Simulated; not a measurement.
Gd2+, 62 electrons, occupied as [Xe] 4f7 5d1. Calculated with a radial shooting solver on a logarithmic mesh with Libxc functionals: scalar-relativistic Kohn-Sham, OLYP, spin-polarised, spherical densities, point nucleus; open shells are filled with parallel spins first (spin-orbit coupling, left out, can overturn this in heavy ions).

Radial electron density D(r) = 4 pi r^2 rho(r):

```
   r/bohr * D(r) (the largest magnitude, 113, reaches the edge; | marks zero)
 0.002563 |        *
 0.003445 |            *
 0.004632 |                  *
 0.006178 |                         *
 0.008306 |                                *
  0.01117 |                                      *
  0.01501 |                                        *
  0.02019 |                                       *
  0.02714 |                                    *
  0.03649 |                                      *
  0.04906 |                                               *
  0.06596 |                                                      *
  0.08868 |                                                *
   0.1192 |                                        *
   0.1603 |                                             *
   0.2138 |                                             *
   0.2874 |                            *
   0.3865 |                   *
   0.5196 |                       *
   0.6986 |                *
   0.9392 |       *
    1.263 |    *
    1.698 |  *
    2.283 |*
    3.069 *
    4.126 *
    5.547 *
    7.458 *
```

D(r) has 4 maxima, at r = 0.0151, 0.0676, 0.188, 0.515 bohr, and minima at 0.0289, 0.124, 0.371 bohr, inside which lie 1.93, 11.17, 29.35 electrons.

The calculation behind this took 0.38 s of wall time on one thread (processor not recorded).
